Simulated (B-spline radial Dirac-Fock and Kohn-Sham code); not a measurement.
L3 emission of Th⁺

System: the Th⁺ ion, configuration [Rn] 6d1 7s2, inside a Watson sphere of charge -1 and radius 2.4 Å (a model of the Madelung potential; inside it an electron's potential energy is raised by 6.0 eV).

Model: a relativistic independent-particle model: LDA orbitals of the hole state, radiative multipoles to third order, Auger rates from the Coulomb interaction with a continuum orbital, Dirac-Fock energies. Program: an atomic code on a B-spline grid.

| line | multipole | energy (eV) | rate (s⁻¹) | share (%) |
| --- | --- | --- | --- | --- |
| L3-M1 | E1 | 11108.6 | 2.16e+14 | 4.41 |
| L3-M2 | E2 | 11462.3 | 2.74e+12 | 0.0559 |
| L3-M3 | E2 | 12246.4 | 2.48e+12 | 0.0507 |
| L3-M4 | E1 | 12807.1 | 3.78e+14 | 7.72 |
| L3-M5 | E1 | 12965.7 | 3.32e+15 | 67.8 |
| L3-N1 | E1 | 14963.8 | 5.52e+13 | 1.13 |
| L3-N4 | E1 | 15581.2 | 7.43e+13 | 1.52 |
| L3-N5 | E1 | 15618.9 | 6.80e+14 | 13.9 |
| L3-N7 | E2 | 15964.6 | 4.96e+12 | 0.101 |
| L3-O1 | E1 | 16001.8 | 1.39e+13 | 0.283 |
| L3-O4 | E1 | 16205.9 | 1.38e+13 | 0.281 |
| L3-O5 | E1 | 16212.7 | 1.26e+14 | 2.58 |
| L3-P1 | E1 | 16255.4 | 2.98e+12 | 0.0608 |
| L3-P5 | E1 | 16305.1 | 1.49e+12 | 0.0305 |

The listed lines hold 99.9 % of the radiative rate. The radiative width is 3.23 eV in the length form and 3.27 eV in the velocity form; the two differ because the transition energies are not eigenvalue differences of the potential that gave the orbitals.

Values without a named source are computed, but for edge energies of neutral atoms, which are taken from tables.
